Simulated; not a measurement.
Relaxation of CH₇Al₂NSi (12 atoms, charge 0, multiplicity 1), to a largest force component of 0.02 eV/Å in at most 40 steps.

Computed with an electronic-structure code, RKS CAM-B3LYP/STO-3G.

```xyz
12
Properties=species:S:1:pos:R:3
N -2.221 1.970 1.813
Al -1.087 0.632 1.218
C -0.287 -1.159 1.336
Al 0.662 -0.451 -0.309
Si 1.826 -0.697 -2.320
H -1.689 2.887 1.939
H -2.889 2.214 1.009
H 0.476 -1.272 2.201
H -0.964 -1.978 1.231
H 2.185 0.644 -2.786
H 0.999 -1.393 -3.282
H 3.067 -1.452 -2.018
```

Task: Where does it end, and by what steps?

Result: The forces met the threshold. Limits of this set-up: minimal basis. After 26 steps the energy has fallen by 2.223 eV; H7 moved furthest, 1.72 Å.

```tsv
step	energy less start (eV)	largest force component (eV/Å)	accepted
0	0.0000	3.511	yes
1	-1.3462	1.406	yes
2	-1.5932	0.426	yes
3	-1.6596	0.513	yes
4	-1.7287	0.743	yes
5	-1.8251	1.247	yes
6	-1.9077	1.663	yes
7	-2.0338	3.022	yes
8	-2.1087	0.693	yes
9	-2.1509	0.449	yes
10	-2.1678	0.609	yes
11	-2.1522	0.874	no
12	-2.1921	0.244	yes
13	-2.2058	0.222	yes
14	-2.2103	0.139	yes
15	-2.2104	0.183	yes
16	-2.2170	0.072	yes
17	-2.1787	0.296	no
18	-2.2194	0.053	yes
19	-2.2134	0.300	no
20	-2.2211	0.036	yes
21	-2.2216	0.044	yes
22	-2.2220	0.037	yes
23	-2.2220	0.064	yes
24	-2.2224	0.048	yes
25	-2.2226	0.021	yes
26	-2.2227	0.010	yes
```

```xyz
12
Properties=species:S:1:pos:R:3
N -2.006 1.945 1.784
Al -0.949 0.942 0.853
C -0.433 -0.906 0.969
Al 0.469 -0.048 -0.519
Si 1.916 -0.770 -2.156
H -2.194 2.950 1.625
H -2.565 1.634 2.599
H 0.176 -1.231 1.821
H -1.150 -1.708 0.764
H 2.474 0.292 -2.957
H 1.285 -1.660 -3.100
H 3.055 -1.495 -1.648
```

Whether the end is a true minimum wasn't checked by a vibrational analysis.

Time of the run: 83 s on 1 thread of Arm Neoverse V1 (shared host), peak memory 0.14 GiB.
